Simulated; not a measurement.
Coherent X-ray form factor from a spherical all-electron density. Method: scalar-relativistic Kohn-Sham, PBE, spin-polarised, spherical densities, point nucleus; computed with a radial shooting solver on a logarithmic mesh with Libxc functionals.

sin(theta)/lambda (1/angstrom),f0 (electrons)
0.05,86.389
0.1,84.630
0.15,81.925
0.2,78.552
0.25,74.809
0.3,70.958
0.4,63.633
0.5,57.294
0.6,51.940
0.8,43.387
1,36.860
1.25,30.593
1.5,25.614
2,18.532

The species is in the configuration that NIST lists as its ground one. Which atom or ion scatters so?

Answer. The americium ion Am8+, [Hg] 5f3 6p4. Extrapolating in s^2 from the first two rows gives f0(0) = 87.0, near the electron count 87; among species with that count, the fall with angle is slower the higher Z, and the table is that of Z = 95.

The calculation behind this took 0.33 s of wall time on one thread (processor not recorded).
